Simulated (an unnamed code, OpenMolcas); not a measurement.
## A ladder of methods for C2H8BN (SMILES BN(C)C)

The species is C2H8BN (12 atoms), meant as a singlet with charge 0. As SMILES, `BN(C)C`. The shape is that of a PBE0-D4/def2-TZVP optimisation.

```xyz
12

B    -0.1144    1.5706    0.0197
N    -0.0085    0.1900    0.0049
C    -0.5780   -0.6633    1.0229
C     0.6827   -0.5446   -1.0301
H     0.3890    2.2001   -0.8661
H    -0.7064    2.0970    0.9180
H    -1.3010   -1.3624    0.5868
H    -1.0835   -0.0576    1.7728
H     0.2010   -1.2575    1.5148
H     0.0024   -1.2393   -1.5365
H     1.0896    0.1470   -1.7655
H     1.5040   -1.1352   -0.6077
```

Each level gives the energy change with the C3–H8 bond stretched from 1.088 to 1.415 Å (eV). The values are calculated.

| level | kind | program | value (eV) | less CCSD(T)/cc-pVDZ |
| --- | --- | --- | --- | --- |
| BLYP/cc-pVDZ (restricted) | GGA | unnamed code | 0.89 | -0.07 |
| PBE/cc-pVDZ (restricted) | GGA | unnamed code | 0.90 | -0.06 |
| B3LYP/cc-pVDZ (restricted) | global hybrid | OpenMolcas | 0.98 | +0.02 |
| BHLYP/cc-pVDZ (restricted) | global hybrid | unnamed code | 1.09 | +0.13 |
| r2SCAN0/cc-pVDZ (restricted) | hybrid meta-GGA | unnamed code | 1.05 | +0.09 |
| B2PLYP/cc-pVDZ (restricted) | double hybrid | unnamed code | 1.00 | +0.04 |
| MP2/cc-pVDZ (restricted) | perturbation theory | OpenMolcas | 1.02 | +0.06 |
| CCSD(T)/cc-pVDZ (Cholesky decomposition) (restricted) | coupled cluster or CI | OpenMolcas | 0.96 | 0.00 |

CCSD(T)/cc-pVDZ (Cholesky decomposition) (restricted) is the highest level here, not the true value. The first shape isn't each level's own minimum. The values span 0.89 to 1.09 eV.

Wall time of the runs with 12 atoms in the input: unnamed code (10 runs), 6.3 to 11 s each. They ran on one thread of various Intel Xeon processors. The times give a sense of scale. The hosts were shared, so the times are rough. The unnamed code was a development build.
